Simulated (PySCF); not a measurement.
Input for PySCF: R-HF/STO-3G on AlH6N (SMILES N.[AlH3]), a point of a bond scan (R = 1.597 Å).

```python
from pyscf import gto, scf, dft, mp
from pyscf.data.elements import chemcore

mol = gto.M(
    atom='''
    Al   -0.64629367   -0.10850671    0.47668646
    H     0.06707896   -0.81536488    1.71784195
    H    -1.09282390    1.41419768    0.65274904
    H    -1.52516027   -1.02710612   -0.48912127
    N     1.00801484    0.16923634   -0.74348094
    H     0.74688664    0.62277528   -1.61427258
    H     1.44479821   -0.71874870   -0.97340799
    H     1.70493426    0.75017962   -0.28634659
    ''',
    basis='sto-3g',
    charge=0, spin=0, verbose=3, max_memory=1800)
mf = scf.RHF(mol)
mf.conv_tol = 1e-8
mf.max_cycle = 100
mf.kernel()
if not mf.converged:
    mf = mf.newton().run(mf.mo_coeff, mf.mo_occ)
```

What total energy does the run end on?

-296.2279 hartree.
